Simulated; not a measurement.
Geometry (Å), basis def2-TZVPD:
```xyz
3

F     -1.21299    -0.50471     0.01614
S     -0.00574     0.55322     0.00746
F      1.22320    -0.47880    -0.02939
```

Output of a run of the program:

```
WARN dft: RAYON_NUM_THREADS=1 ignored (pool sized by the plan → 1); use --threads N
Functional definition: wB97X-V
integrals: 0.06 GiB planned
690 factors; their error is unknown
integrals: 0.09 GiB planned
164 factors; integrals over basis functions are off by at most 3.8e-5 eV
mean field: 0.67 GiB planned
mean field evaluation 1: about -16262.3305 eV, gradient 2.5e1 eV
mean field evaluation 2: about -16261.9890 eV, gradient 3.0e1 eV
mean field evaluation 4: about -16264.3334 eV, gradient 6.6e-1 eV
mean field evaluation 8: about -16264.3694 eV, gradient 1.2e-1 eV
mean field evaluation 16: about -16264.3695 eV, gradient 6.8e-5 eV
mean field -16264.36949593 eV, -597.7045545899 hartree, gradient 3.3e-5 eV, S^2 2.006072; 1 other end points of the search recorded, 0 dependent functions left out
reference -16264.36949815 eV, -597.7045546715 hartree; 18, 16 occupied and 108, 110 virtual orbitals, 690 factors
Total energy: -16264.36949815 eV, -597.7045546715 hartree
```

### Question
Write an input that produces this run.

### Answer
Several could match; the one computed here: 
Input:
```yaml
crystal:
  periodic: [false, false, false]
  atoms:
    - {symbol: F, position_ang: [-1.21299123, -0.50470806, 0.01613613]}
    - {symbol: S, position_ang: [-0.00574452, 0.55322190, 0.00745691]}
    - {symbol: F, position_ang: [1.22320370, -0.47879753, -0.02939285]}
basis:
  gaussian:
    orbitals: def2-TZVPD
hamiltonian:
  xc: {name: wB97X-V}
magnetization: {spin_polarized: true, initial_magnetization: 2}
```
